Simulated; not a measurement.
Reactions of C2H8B2O, SMILES `CBBOC`.

Gas-phase electronic energies from the program, PBE0-D4/def2-TZVP geometries. CBS: MP2 limit from def2 TZ/QZ plus the TZ coupled-cluster correction, frozen cores. This one scheme is used for every species. Functionals use def2-TZVPP. For Se outer-core shells are correlated without core-valence functions, which leaves a few kJ/mol of doubt a bond. Scalar relativity is left out up to krypton. Each species was taken in one conformer, which may not be the lowest.

```tsv
reaction	ωB97X-V (kJ/mol)	PBE-D4 (kJ/mol)	CCSD(T)/CBS(def2) (kJ/mol)
`CBBOC` + `CCCS` → `CCCCS` + `CBBO`	-45	-44	-51
`CBBOC` + `NCS` → `CBSCN` + `BOC`	-143	-149	-147
`CBBOC` + `FCS` → `CBSCF` + `BOC`	-125	-126	-130
`CBBOC` + `NC[SeH]` → `CNC[SeH]` + `CBBO`	-21	-22	-23
`CBBOC` + `CC(=O)O` → `CBOC(C)=O` + `BOC`	-141	-129	-145
`CBBOC` + CH₄ → `CBOC` + `BC`	-29	-21	-30
`CBBOC` + `[SiH3]S` → `CBS[SiH3]` + `BOC`	-119	-121	-125
`CBBOC` + `BNC` → `BN(C)BC` + `BOC`	-122	-111	-128
```

Largest T1 diagnostic: 0.015, for `CC(=O)O`.

Wall times of runs on species here: CCSD(T)/def2-TZVPP single point (20 runs), 0.55 s to 18 min each. They ran on 2 to 4 threads of various Arm Neoverse and Intel Xeon processors (where recorded). Some shared hosts; development build.
